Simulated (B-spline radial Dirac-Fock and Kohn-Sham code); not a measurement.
**Md²⁺: non-radiative channels of the M4 vacancy**

System: Md²⁺, [Rn] 5f13.

Input file task.json (cfg lists n, l and occupation; rrms is the nuclear radius in fm):

```json
{"items": [{
  "Z": 101,
  "q": 2,
  "cfg": [[1, 0, 2], [2, 0, 2], [2, 1, 6], [3, 0, 2], [3, 1, 6], [3, 2, 10], [4, 0, 2], [4, 1, 6], [4, 2, 10], [4, 3, 14], [5, 0, 2], [5, 1, 6], [5, 2, 10], [5, 3, 13], [6, 0, 2], [6, 1, 6]],
  "A": 258,
  "rrms": 5.8921,
  "do": ["binding", "quiet", "decay"],
  "holes": ["K", "L1", "L2", "L3", "M1", "M2", "M3", "M4", "M5", "N1", "N2", "N3", "N4", "N5", "N6", "N7"]
}]}
```

Run with: `python xray_run.py task.json out`

Calculated with a radial finite-basis atomic code, using a relativistic independent-particle model: LDA orbitals of the hole state, radiative multipoles to third order, Auger rates from the Coulomb interaction with a continuum orbital, Dirac-Fock energies. Kinetic energies are configuration averages from the vacuum level; the two-hole energies are estimated from single-hole states.

```
transition  kinetic energy (eV)  width (meV)  share (%)
   M4-M5O4                69.80          208        4.5
   M4-M5O6                229.3          219        4.7
   M4-N1N4               1692.9          121        2.6
   M4-N2N4               1901.4          109        2.3
   M4-N1N6                    –         81.6        1.8
   M4-N3N4               2295.6          199        4.3
   M4-N2N6                    –         71.2        1.5
   M4-N2N7                    –         43.4        0.9
   M4-N4N4               2613.8          189        4.1
   M4-N4N5               2683.8          364        7.8
   M4-N4N6                    –          238        5.1
   M4-N4N7                    –          276        5.9
   M4-N5N6                    –          291        6.3
   M4-N4O3               3451.5         49.7        1.1
   M4-N4O4               3580.3         66.7        1.4
   M4-N6N6                    –          289        6.2
   M4-N4O5               3595.3         75.6        1.6
   M4-N6N7                    –          821       17.7
   M4-N5O4               3649.8         50.5        1.1
   M4-N6O4                    –         36.6        0.8
   M4-N6O5                    –         56.8        1.2
   M4-N6O6                    –         54.5        1.2
   M4-N6O7                    –         82.7        1.8
   M4-N7O6                    –         66.2        1.4
```

A dash stands for an energy that rests on an unreliable hole state.

The listed channels hold 87 % of the non-radiative rate. Summed by principal shells, of 4.65 eV in all: MNN 69.0 %, MNO 18.5 %, MMO 10.3 %, MOO 1.3 %, MNP 0.6 %, MMP 0.2 %.
